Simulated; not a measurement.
**A basis-limit estimate, worked out**

An elementary step of C4H9AlO2, singlet (C₃H₉Al ([CH3][Al]([CH3])[CH3]) + CO₂ → C₄H₉AlO₂ ([CH3][C]12[O][Al]1([CH3])([CH3])[O]2); Al–C broken or loosened, Al–O, Al–C, Al–O, C–C formed or tightened). “Start” and “end” are the PBE0-D4/def2-TZVP structures reached by relaxing down either side of its saddle point, with the molecules still in contact.

Basis: def2-TZVPP and def2-QZVPP; cores frozen in the correlated methods.

Energies in eV:

| quantity | end | start |
| --- | --- | --- |
| Hartree–Fock, triple zeta (X = 3) | -14928.59938 | -14926.78473 |
| Hartree–Fock, quadruple zeta (X = 4) | -14929.18823 | -14927.35815 |
| MP2 correlation, X = 3 | -33.29317 | -33.39482 |
| MP2 correlation, X = 4 | -35.65435 | -35.72745 |
| CCSD(T) correlation, X = 3 | -35.95558 | -35.99341 |

**Question.** Work out the step energy at the basis limit: extrapolate Hartree–Fock as E(X) = E∞ + A exp(−7.88 √X) and the MP2 correlation as E(X) = E∞ + B X^−2.97 (the exponents that Neese and Valeev fitted for def2-TZVPP and QZVPP), then add CCSD(T) − MP2 in triple zeta.

**Answer.** Each step is linear, so take the differences first (end − start): Hartree–Fock -1.81465 (X = 3) and -1.83008 (X = 4); MP2 correlation 0.10165 and 0.07310; CCSD(T) correlation 0.03783.
Two points give E∞ = E(4) + w [E(4) − E(3)], with w = 1/(exp(7.88 (2 − √3)) − 1) = 0.1377 for Hartree–Fock and w = 1/((4/3)^2.97 − 1) = 0.7407 for the correlation.
Hartree–Fock: -1.83008 + 0.1377 × (-0.01543) = -1.8322 eV.
MP2 correlation: 0.07310 + 0.7407 × (-0.02855) = 0.0520 eV.
CCSD(T) − MP2: 0.03783 − 0.10165 = -0.0638 eV.
Sum: -1.8322 + 0.0520 + (-0.0638) = -1.8440 eV, or -42.52 kcal/mol. Plain CCSD(T) in triple zeta gives -1.7768 eV, so the larger basis shifts the result by -0.0672 eV.

The T1 diagnostic stays at or below 0.015.

Labels in which every atom is bracketed show which atoms are joined, not bond orders.

For scale, one of the runs: CCSD(T)/def2-TZVPP, 354 basis functions, launched by `dft run in.yaml --threads 4 --pin off --events-out ev --progress --plain --max-ram 46080MiB --backend cuda --devices 0, --max-vram 37GiB`. The run took 9 s on 4 CPU threads of an AMD EPYC 7R13 and a share of one NVIDIA H100 (shared host), with 0.91 GiB of host memory at its peak.
